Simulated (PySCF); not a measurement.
C6H12F2O.
Z-matrix (Å and degrees, PBE0-D3(BJ)/def2-SVP geometry), rows numbered from 1:
```
C 
C   1  1.5084
O   2  1.4095  1  108.32
C   3  1.4004  2  116.41  1   178.88
C   4  1.5200  3  108.87  2  -144.67
C   5  1.5184  4  112.38  3    61.74
C   4  1.5194  3  109.09  2    93.38
F   7  1.3547  4  110.42  3   -63.64
F   7  1.3529  4  110.25  3   177.82
H   1  1.0999  2  110.56  3  -179.73
H   1  1.1000  2  110.49  3    60.26
H   1  1.1001  2  110.71  3   -59.47
H   2  1.1039  1  110.63  3  -121.46
H   2  1.1088  1  110.49  3   120.08
H   4  1.1093  3  110.92  2   -24.08
H   5  1.1038  4  108.01  3   -59.73
H   5  1.1008  4  108.42  3  -175.18
H   6  1.1019  5  111.24  4    61.92
H   6  1.0997  5  111.29  4  -177.99
H   6  1.0994  5  110.40  4   -57.82
H   7  1.1044  4  111.61  3    56.61
```

The closed-shell ground state was solved at several levels (PySCF, density fitting, gas phase, non-relativistic).

```tsv
level	basis functions	total energy (Eh)	HOMO (eV)	LUMO (eV)	gap (eV)	dipole (D)
PBE0/pcSseg-1	213	-510.1647	-7.60	1.43	9.03	1.44
CAM-B3LYP/def2-SVPD	285	-510.2192	-9.16	1.32	10.48	1.59
```

Estimate the row for wB97X-D/pcSseg-1, a basis of 213 functions; the other rows only guide the guess.

Total energy -510.5653 Eh, HOMO -9.54 eV, LUMO 3.25 eV, gap 12.79 eV, dipole 1.47 D.

Over all these levels, which gives the widest orbital gap and which the narrowest?

wB97X-D/pcSseg-1 (range-separated hybrid) has the widest, 12.79 eV, and PBE0/pcSseg-1 (global hybrid, 25 % exact exchange) the narrowest, 9.03 eV. The two share the basis. From the narrowest to the widest the HOMO moves by -1.94 eV and the LUMO by +1.82 eV.

How far do the dipole and the HOMO energy spread over the levels?

The dipole runs from 1.44 to 1.59 D (mean 1.50 D) and the HOMO from -9.54 to -7.60 eV.

One conformer stands for the species.

wB97X-D is run here without its empirical dispersion term; that term would change no orbital, density or response property at a fixed geometry.

Wall time of the runs with 21 atoms in the input: wB97X-D/pcSseg-1 NMR shielding, 80 s; PBE0/pcSseg-1 NMR shielding, 83 s; TDDFT CAM-B3LYP/def2-SVPD, 6.1 min. They ran on one thread of Arm Neoverse N1. This isn't a like-for-like benchmark. The hosts were shared with other jobs.
